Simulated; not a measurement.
Task: Ac3+, configuration [Hg] 6p5 7d1 (not the ground configuration). All-electron calculation, scalar-relativistic Kohn-Sham, PBE, spin-unpolarised, spherical densities, finite nucleus; Fermi nuclear charge, rms radius 5.6697 fm. Program: a radial shooting solver on a logarithmic mesh with Libxc functionals. Some entries of the table are withheld. Estimate them.

orbital,occ.,eigenvalue (eV),<r> (bohr),<r^2> (bohr^2)
1s,2,-107019.5,(1),0.0002873
2s,2,-19783.42,0.06021,0.004311
2p,6,-16628.48,0.05562,0.003791
3s,2,-4955.981,0.1553,0.02761
3p,6,-4071.883,0.1588,0.02926
3d,10,-3262.931,0.1442,0.02431
4s,2,(2),0.3378,0.1287
4p,6,-964.2934,0.3625,(3)
4d,10,-658.9360,0.3773,(4)
4f,14,-330.4312,0.3787,0.1687
5s,2,-291.8812,0.7141,0.5698
5p,6,-204.5125,0.8041,0.7254
5d,10,-109.3413,0.9578,1.042
6s,2,(5),1.570,2.743
6p,5,(6),1.877,3.928
7d,1,-12.0914,5.447,32.85

Result: 
(1) 1s <r> (bohr): 0.01433
(2) 4s eigenvalue (eV): -1253.640
(3) 4p <r^2> (bohr^2): 0.1491
(4) 4d <r^2> (bohr^2): 0.1639
(5) 6s eigenvalue (eV): -68.5248
(6) 6p eigenvalue (eV): -46.9649

Time and hardware: the run behind this took 0.21 s (wall time) on one thread (processor not recorded).
